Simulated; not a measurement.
Results of a calculation; reference values are marked as such.
Cm85+, configuration [Ne] 3s1 (the NIST ground configuration).

Code: a radial shooting solver on a logarithmic mesh with Libxc functionals. Model: Dirac Kohn-Sham, LDA (Slater exchange, Perdew-Wang correlation), spin-unpolarised, spherical densities, finite nucleus; Fermi nuclear charge, rms radius 5.8153 fm.

Energy parts (eV):
total: -560006.80
kinetic: 749290.92
electron-nucleus: -1338228.35
Hartree: 34121.59
exchange-correlation: -5190.96

Orbitals (lengths in bohr, moments of r in powers of bohr; r(90%) holds 90 % of the orbital's charge):
orbital,occ.,eigenvalue (eV),r(90%),<r^4>,<1/r>,<r^2>
1s1/2,2,-137306.7,0.0238,1.556e-07,132.4,0.0002317
2s1/2,2,-32869.89,0.0828,0.00001945,34.27,0.003303
2p1/2,2,-32213.52,0.0713,0.00001082,34.23,0.002239
2p3/2,4,-27332.63,0.0849,0.00002148,24.31,0.003329
3s1/2,1,-13492.61,0.188,0.0005262,13.53,0.01881
3p1/2,0,-13264.75,0.179,0.0004218,13.45,0.01645
3p3/2,0,-11899.43,0.199,0.0006567,10.67,0.02079
3d3/2,0,-11641.04,0.173,0.0003642,10.51,0.01481
3d5/2,0,-11344.46,0.178,0.0004133,9.972,0.01592
4s1/2,0,-7233.370,0.338,0.005764,7.055,0.06454

The highest occupied level is 3s1/2 at -13492.6 eV. For comparison, the ionisation energy in NIST's Atomic Spectra Database is 13550 eV (theoretical). In exact Kohn-Sham theory the highest level is minus the ionisation energy, but local and semilocal functionals leave it too shallow, through self-interaction and a potential that decays too fast; potentials with the right tail come closer.

Beside tabulated values, note that spin-unpolarised runs miss the spin-polarisation part of the exchange energy of open shells.

Timing: the run behind this took 0.07 s on one thread (processor not recorded).
